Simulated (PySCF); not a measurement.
Species: C₂H₁₀O₃Si₂.
Structure used (PBE0-D3(BJ)/def2-SVP), in Å, numbered top down from 1:
```xyz
17
C2H10O3Si2 angstrom
C     -3.3759    0.7404    0.6504
O     -2.1039    0.1588    0.6788
Si    -0.8530    0.4449   -0.3615
O      0.5631    0.0271    0.3943
C      1.0792   -1.2648    0.5501
O      2.4488   -1.2488    0.3812
Si     3.2316   -0.1007   -0.5579
H     -3.8540    0.6002    1.6316
H     -3.3347    1.8263    0.4450
H     -4.0237    0.2723   -0.1125
H     -0.7630    1.8965   -0.6769
H     -0.9942   -0.3924   -1.5911
H      0.6117   -1.9537   -0.1856
H      0.8568   -1.6290    1.5681
H      2.6027    0.0154   -1.9109
H      4.6178   -0.6246   -0.6979
H      3.2752    1.2452    0.0813
```

All values: wB97X-D/def2-SVPD (PySCF, non-relativistic), on one gas-phase PBE0-D3(BJ)/def2-SVP geometry that isn't relaxed in the solvent. The solvent is an IEF-PCM continuum (Bondi radii, 1.10 Å for H, scaled by 1.2). Only the electrostatic response of the medium enters.

Gas phase at wB97X-D/def2-SVPD: HOMO -9.86 eV, LUMO 1.96 eV, dipole 2.53 D.

**Question.** What does the continuum do to the energy, the frontier levels and the dipole at wB97X-D/def2-SVPD in benzene and chloroform?

**Answer.** 
```json
{"solvent": "benzene", "ε": "2.271", "E(solvent) − E(gas) (kJ/mol)": "-6.93", "polarisation term (kJ/mol)": "-7.35", "distortion of the solute (kJ/mol)": "0.42", "HOMO (eV)": "-9.86", "LUMO (eV)": "2.06", "dipole (D)": "2.80"}
{"solvent": "chloroform", "ε": "4.711", "E(solvent) − E(gas) (kJ/mol)": "-11.24", "polarisation term (kJ/mol)": "-12.40", "distortion of the solute (kJ/mol)": "1.16", "HOMO (eV)": "-9.88", "LUMO (eV)": "2.07", "dipole (D)": "2.98"}
```

The first energy column is the sum of the next two and covers electrostatics alone. The atom shares or the degeneracy of the LUMO differ from the gas phase in benzene and chloroform, so that column needn't follow one orbital. From benzene to chloroform the lowering changes by a factor 1.62, Onsager's factor (ε − 1)/(2ε + 1) by 1.55 and ε itself by 2.1.

**Question.** Which radius a makes the point-dipole formula ΔE = −[(ε − 1)/(2ε + 1)]·μ²/a³ give the value in chloroform, with the gas-phase dipole?

**Answer.** μ = 0.996 au and |ΔE| = 0.00428 Eh give a = 2.30 Å; the farthest nucleus lies 4.72 Å from the centroid of the nuclei, so such a sphere wouldn't even hold the nuclei. The formula assumes a rigid point dipole at the centre of a sphere.

**Question.** Give the dipole vector in the frame of the coordinates (D, pointing from negative to positive charge), gas and chloroform.

**Answer.** Gas (-2.33, 0.55, -0.81), solvent (-2.70, 0.63, -1.09). Its length changes by +18 % and its direction by 3°.

**Question.** How does the static polarisability (wB97X-D/def2-SVPD, frozen core, with the continuum's full static response) change?

**Answer.** 
```json
{"medium": "gas", "isotropic (au)": "88.4", "principal values (au)": "77.4, 81.9, 105.8", "⟨r²⟩ of the electrons (bohr²)": "1789.7"}
{"medium": "benzene", "isotropic (au)": "98.5", "principal values (au)": "88.1, 92.8, 114.5", "⟨r²⟩ of the electrons (bohr²)": "1789.2"}
{"medium": "chloroform", "isotropic (au)": "105.4", "principal values (au)": "96.2, 100.6, 119.3", "⟨r²⟩ of the electrons (bohr²)": "1788.9"}
```

The isotropic value in chloroform is 1.19 times the gas-phase one; no cavity-field correction is applied. ⟨r²⟩ is taken about the centre of nuclear charge.

Rough CPU time on one thread of a shared machine: about 90 s. This is the whole response run at wB97X-D/def2-SVPD in chloroform, SCF included.

Note: wB97X-D ran without an empirical dispersion term, which enters the total energy and its gradient alone.

Cost: 3 timed runs behind this (TDDFT wB97X-D/def2-SVPD; inputs of 17 atoms) took 89 s to 2.1 min of wall time each, on one thread (processor not recorded).
